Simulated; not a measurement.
`[OH][AlH][CH2][GeH3]` + HCl → `Cl[CH2][GeH3]` + `[OH][AlH2]` at 600 K and 1 bar (substitution at a C–Al bond).

Isolated molecules relaxed with PBE0-D4/def2-TZVP; ΔE leaves out vibrations. CBS: MP2 limit from def2 TZ/QZ plus the TZ coupled-cluster correction, frozen cores. This one scheme is used for every species. For Ge outer-core shells are correlated without core-valence functions, which leaves a few kJ/mol of doubt a bond. Scalar relativity is left out up to krypton. Each species was taken in one conformer, which may not be the lowest.

```
               species  CCSD(T)/CBS energy (Eh)  H − E (kJ/mol)  S (J/(mol·K))
`[OH][AlH][CH2][GeH3]`              -2435.62131           253.0          478.9
                   HCl               -460.38127            35.4          207.2
       `Cl[CH2][GeH3]`              -2576.93687           181.5          380.3
          `[OH][AlH2]`               -319.03157           103.2          300.4
```

H − E and S are ideal-gas, rigid-rotor, harmonic terms from PBE0-D4/def2-TZVP, for one conformer and one mirror image of each species. 1 Eh = 2625.50 kJ/mol, R = 8.31446 J/(mol·K).

By hand: ΔE, ΔH, ΔS and ΔG.

ΔE = (-2576.93687) + (-319.03157) − (-2435.62131) − (-460.38127) = 0.03414 Eh = 89.6 kJ/mol. Δ(H − E) = 181.5 + 103.2 − 253.0 − 35.4 = -3.7, so ΔH = 85.9 kJ/mol. ΔS = 380.3 + 300.4 − 478.9 − 207.2 = -5.4 J/(mol·K). ΔG = 85.9 − 600 × (-5.4)/1000 = 89.1 kJ/mol.

By hand: the equilibrium constant, and the temperature at which ΔG would vanish if ΔH and ΔS stayed fixed.

log₁₀ K = −ΔG/(RT ln 10) = -7.8. ΔH and −TΔS have one sign here, so there is no such temperature. One of them is within its doubt of zero, so this could turn.

The number of gas molecules stays the same, so ΔS is small and ΔH decides. A doubt of 5 kJ/mol in ΔE shifts log₁₀ K by 0.4 here. Other conformers and mirror images would add mixing entropy, several J/(mol·K) or more a flexible species. Modes under 60 cm⁻¹, often nearly free rotors, make the harmonic entropy too high. These are equilibria of isolated gas molecules and say nothing of rates. Largest T1 diagnostic: 0.012 (customary marks: 0.02 for closed shells, 0.045 for open ones).

Wall times of runs on species here (2 to 11 atoms): PBE0-D4/def2-TZVP relaxation (4 runs), 0.65 s to 2.3 min each; PBE0-D4/def2-TZVP vibrational analysis (4 runs), 1.5 s to 2.1 min each. They ran on 2 to 4 threads of Arm Neoverse V1 or Arm Neoverse V2 (where recorded). Some hosts were shared with other jobs. The program was a development build.
